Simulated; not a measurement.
I3+, 50 electrons, occupied as [Kr] 4d10 5s2 5p2 (the NIST ground configuration).

Method: Dirac Kohn-Sham, PBE, spin-unpolarised, spherical densities, finite nucleus; open shells fill j = l - 1/2 first; Fermi nuclear charge, rms radius 4.75 fm; computed with a radial shooting solver on a logarithmic mesh with Libxc functionals.

Energy parts (eV):
| part | energy |
|---|---|
| total | -193653.693 |
| kinetic | 205257.778 |
| electron-nucleus | -469058.206 |
| Hartree | 75061.583 |
| exchange-correlation | -4914.849 |

Orbitals (lengths in bohr, moments of r in powers of bohr; <r^-3> diverges for s and p1/2; r(90%) holds 90 % of the orbital's charge):
\begin{tabular}{lrrrrrr}
orbital & occ. & eigenvalue (eV) & <r^4> & <r^2> & r(90%) & <r^-3> \\ \hline
1s1/2 & 2 & -32990.65 & 2.642e-06 & 0.001005 & 0.0490 & - \\
2s1/2 & 2 & -5122.745 & 0.0004493 & 0.01613 & 0.181 & - \\
2p1/2 & 2 & -4808.528 & 0.0002869 & 0.01193 & 0.162 & - \\
2p3/2 & 4 & -4509.788 & 0.0003443 & 0.01322 & 0.169 & 5230 \\
3s1/2 & 2 & -1059.603 & 0.01933 & 0.1127 & 0.462 & - \\
3p1/2 & 2 & -929.6589 & 0.01843 & 0.1074 & 0.457 & - \\
3p3/2 & 4 & -873.4355 & 0.02122 & 0.1155 & 0.473 & 1006 \\
3d3/2 & 4 & -644.4747 & 0.01730 & 0.09721 & 0.450 & 160.9 \\
3d5/2 & 6 & -632.6519 & 0.01808 & 0.09955 & 0.455 & 148.8 \\
4s1/2 & 2 & -212.2779 & 0.5624 & 0.6181 & 1.07 & - \\
4p1/2 & 2 & -166.9108 & 0.7020 & 0.6794 & 1.13 & - \\
4p3/2 & 4 & -155.9483 & 0.8097 & 0.7295 & 1.17 & 196.4 \\
4d3/2 & 4 & -82.9530 & 1.586 & 0.9670 & 1.38 & 24.03 \\
4d5/2 & 6 & -81.2259 & 1.665 & 0.9906 & 1.40 & 22.02 \\
5s1/2 & 2 & -46.1886 & 20.61 & 3.761 & 2.63 & - \\
5p1/2 & 2 & -35.0672 & 34.51 & 4.821 & 3.00 & - \\
5p3/2 & 0 & -33.6262 & 39.23 & 5.148 & 3.09 & 25.90 \\
6s1/2 & 0 & -17.3989 & 401.5 & 17.06 & 5.49 & - \\
4f5/2 & 0 & -13.0785 & 144.9 & 8.325 & 4.36 & 0.6258 \\
4f7/2 & 0 & -13.0428 & 147.3 & 8.411 & 4.38 & 0.6088 \\
\end{tabular}

The highest occupied level is 5p1/2 at -35.067 eV. For comparison, the ionisation energy in NIST's Atomic Spectra Database is 40.36 eV (measured). In exact Kohn-Sham theory the highest level is minus the ionisation energy, but local and semilocal functionals leave it too shallow, through self-interaction and a potential that decays too fast; potentials with the right tail come closer. The electron density at the nucleus is 2.491e+05 e/bohr^3. The density falls to 0.001 e/bohr^3 at r = 3.62 bohr.

Beside tabulated values, note that spin-unpolarised runs miss the spin-polarisation part of the exchange energy of open shells.

Run time: the calculation behind this took 0.17 s of wall time on one thread (processor not recorded).
